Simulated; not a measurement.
A set of 12 reactions (group exchange), with CCSD(T)/CBS values in kJ/mol:

| reaction | ΔE |
| --- | --- |
| `BS[SiH](C)Cl` + `[SbH3]` → `C[SiH](Cl)[SbH2]` + `BS` | 20.4 |
| `CC1=CCC=C1` + `[SiH3]S[SiH2]Cl` → `C[SiH2]S[SiH2]Cl` + `C1=CCC=C1` | -30.8 |
| `NCC(=O)[SeH]` + `C[SiH2]N` → `NCC[SiH2]N` + `O=C[SeH]` | 46.1 |
| `C[SiH2][NH][AlH2]` + `OCC(O)CF` → `FC[SiH2][NH][AlH2]` + `CC(O)CO` | 3.6 |
| `C#[C][In]([F])[Cl]` + `C=CCCl` → `C=[CH][In]([F])[Cl]` + `C#CCCl` | 30.6 |
| `[NH2][Zn][CH2]F` + `[AlH2][GeH3]` → `F[CH2][AlH][GeH3]` + `[NH2][ZnH]` | -14.7 |
| `BC(F)CC` + `CO[SiH2]N` → `BO[SiH2]N` + `CCC(C)F` | -224.5 |
| `BN[SiH2]CO` + `COC(O)(F)F` → `BN[SiH2]OC` + `OCC(O)(F)F` | -125.6 |
| `CCN[SiH2]Cl` + `NC[SiH3]` → `NC[SiH2][SiH2]Cl` + `CCN` | 69.8 |
| `FC(F)C(Cl)I` + `C[SiH3]` → `C[SiH2]C(F)F` + `ClCI` | 3.5 |
| `C[SiH2]OB(N)F` + `CCF` → `NB(F)F` + `CCO[SiH2]C` | -9.7 |
| `F[CH2][GeH2][Br]` + `C=C` → `C=[CH][GeH2][CH2]F` + HBr | 94.7 |

Program: an electronic-structure code. Geometries: PBE0-D4/def2-TZVP. ΔE: electronic, gas phase. CCSD(T)/CBS adds triple-zeta CCSD(T) − MP2 to the extrapolated MP2 energy (def2 sets, frozen cores). This one scheme is used for every species. Functionals use def2-TZVPP. B3LYP here is the variant with VWN-RPA as its local correlation; programs differ in this. def2 core potentials past Kr. For Br, Ge, I, In, Sb, Se outer-core shells are correlated without core-valence functions, which leaves a few kJ/mol of doubt a bond. Scalar relativity is left out up to krypton. One conformer a species, not always the lowest. Close contacts that the SMILES don't draw, and that count in the energies: Al···F 2.01 Å in `FC[SiH2][NH][AlH2]`.

Q: Give the mean, mean absolute and largest difference (level minus CCSD(T)/CBS, kJ/mol) for: r2SCAN-D4, PBE0-D4, B2PLYP, PBE, r2SCAN, B3LYP, HF/def2-TZVPP, MP2/def2-TZVPP, SCS-MP2/def2-TZVPP, CCSD/def2-TZVPP, MP2/def2-QZVPP, SCS-MP2/def2-QZVPP, MP2/CBS(def2), CCSD/CBS(def2). (Estimate.)

A: the program gave:
```
             level  mean  mean absolute  largest
         r2SCAN-D4   1.0            4.0      9.0
           PBE0-D4   0.6            5.1    -12.6
            B2PLYP   1.0            2.7      5.9
               PBE  -0.2            7.4    -18.8
            r2SCAN   1.0            4.1      8.8
             B3LYP   0.7            5.0    -12.5
     HF/def2-TZVPP   5.1            7.5     20.9
    MP2/def2-TZVPP   1.2            3.6      8.4
SCS-MP2/def2-TZVPP   1.8            3.2      9.1
   CCSD/def2-TZVPP   1.3            1.9      4.6
    MP2/def2-QZVPP   0.5            3.1      8.6
SCS-MP2/def2-QZVPP   1.1            2.7      9.2
     MP2/CBS(def2)   0.1            3.0      8.0
    CCSD/CBS(def2)   0.2            1.1      2.4
```

The largest T1 diagnostic in the set is 0.016, for `[NH2][ZnH]` (customary mark 0.02).

CCSD(T)/CBS is a level of theory with its own doubt, and the functionals carry their triple-zeta basis error, so these figures describe this set and don't rank the functionals.

Wall-clock times of runs on species here (2 to 15 atoms): PBE0-D4/def2-TZVPP single point (48 runs), 0.35 to 9.5 s each on 2 to 4 threads, plus one NVIDIA H100 GPU for 3 of the runs; CCSD(T)/def2-QZVPP single point (5 runs), 6.5 to 20 s each on 2 threads, plus one NVIDIA H100 GPU for 2 of the runs; PBE0-D4/def2-TZVP relaxation (48 runs), 1.9 s to 2.4 min each on 2 to 4 threads, plus one NVIDIA H100 GPU for 5 of the runs; PBE0-D4/def2-TZVP vibrational analysis (31 runs), 3.5 s to 4.1 min each on 2 to 4 threads, plus one NVIDIA H100 GPU for one of the runs. They ran on various AMD EPYC, Arm Neoverse and Intel Xeon processors (where recorded). Some hosts and some GPUs were shared, so the times are rough. The program was a development build.
